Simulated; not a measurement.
Start from `C#[C][Ge]([CH3])([F])[F]` and change one atom or group to get `[CH3][Ge]([OH])([F])[F]`.

PBE0-D4/def2-TZVP geometries, multiplicity 1. Each molecule was computed in one conformer, which needn't be the lowest.

Scalar relativity is left out up to krypton.

```csv
property,`C#[C][Ge]([CH3])([F])[F]`
"ideal-gas entropy at 298 K and 1 bar (rigid rotor, harmonic PBE0-D4/def2-TZVP) / J/(mol·K)",376
HOMO energy (PBE0/def2-TZVPP) / eV,-8.89
HOMO–LUMO gap (PBE0/def2-TZVPP) / eV,8.30
LUMO energy (PBE0/def2-TZVPP) / eV,-0.59
LUMO energy (PBE/def2-TZVPP) / eV,-1.52
HOMO energy (ωB97M-V/def2-TZVPP) / eV,-11.17
```

(1) What does the change do to each property? (Estimate.)

Results:

(1) The calculation gave: 
| property | `[CH3][Ge]([OH])([F])[F]` | shift |
| --- | --- | --- |
| ideal-gas entropy at 298 K and 1 bar (rigid rotor, harmonic PBE0-D4/def2-TZVP) / J/(mol·K) | 357 | -19 |
| HOMO energy (PBE0/def2-TZVPP) / eV | -9.74 | -0.85 |
| HOMO–LUMO gap (PBE0/def2-TZVPP) / eV | 9.79 | 1.49 |
| LUMO energy (PBE0/def2-TZVPP) / eV | 0.05 | 0.64 |
| LUMO energy (PBE/def2-TZVPP) / eV | -0.95 | 0.57 |
| HOMO energy (ωB97M-V/def2-TZVPP) / eV | -12.26 | -1.09 |

With PBE0 the HOMO falls by 0.85 eV and the LUMO rises by 0.64 eV, so the gap widens by about 1.49 eV. PBE moves the HOMO by -0.28 eV and ωB97M-V by -1.09 eV. The zero-point energy changes by -13.7 kJ/mol with -3 modes.

Positive LUMOs are unbound, so they and the gaps depend on the basis.

Wall times of runs on species here (9 to 10 atoms): PBE0-D4/def2-TZVPP single point (2 runs), 2.6 to 3.1 s each; B97M-V/def2-TZVPP single point (2 runs), 6 to 9 s each; wB97M-V/def2-TZVPP single point (2 runs), 7.5 to 12 s each; PBE0-D4/def2-TZVP relaxation (2 runs), 21 to 28 s each; PBE0-D4/def2-TZVP vibrational analysis (2 runs), 1.7 to 3.1 min each. They ran on 4 threads of Arm Neoverse V2 (where recorded). Some hosts were shared, and the program was a development build.
